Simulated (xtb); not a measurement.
thionyl fluoride (F2OS), singlet, at a GFN2-xTB geometry; GFN2-xTB run with xtb 6.7.1.

A correct input:

xtb was given this input:
```
$ xtb mol.xyz --gfn 2 --chrg 0 --uhf 0 --json

# file mol.xyz
4

O      1.36431422    -0.14953623    -0.37776966
S      0.20253837    -0.00630885     0.40783444
F     -0.66691673     1.26541662    -0.23549748
F     -0.90587522    -1.12127979    -0.15374626
```

It converges to -16.82248 Eh.

Edit:
```diff
 # file mol.xyz
-4
+5
+O     1.36431422   -0.14953623   -0.37776966
```

Task: What happens when this is run?

Result: The line of atom 1 was pasted twice. The program stops before any SCF cycle: `-1- Found *very* short distance of  0.000E+00 for O1-O2`.

Edit:
```diff
-O      1.36431422    -0.14953623    -0.37776966
+O     1.36431422   -0.14953623
```

Task: Predict the outcome of the edited job.

Result: The z coordinate of atom 1 was lost. The program stops before any SCF cycle: `-1- Error: Could not parse coordinates from xyz file`.

Edit:
```diff
-$ xtb mol.xyz --gfn 2 --chrg 0 --uhf 0 --json
+$ xtb mol.xyz --gfn 2 --chrg 0 --uhf 0 --alpb tfh --json
```

Task: What does the program do after this edit?

Result: The solvent name is misspelt. The program stops before any SCF cycle: `-1- solv_model_loadInternalParam: solvent: 'tfh' is not parametrized`.

Edit:
```diff
-$ xtb mol.xyz --gfn 2 --chrg 0 --uhf 0 --json
+$ xtb mol.xyz --gfn 3 --chrg 0 --uhf 0 --json
```

Task: Predict the outcome of the edited job.

Result: --gfn 3 names no method. The program accepts it and gives the same energy as the correct input, -16.82248 Eh, so here the slip does no harm.
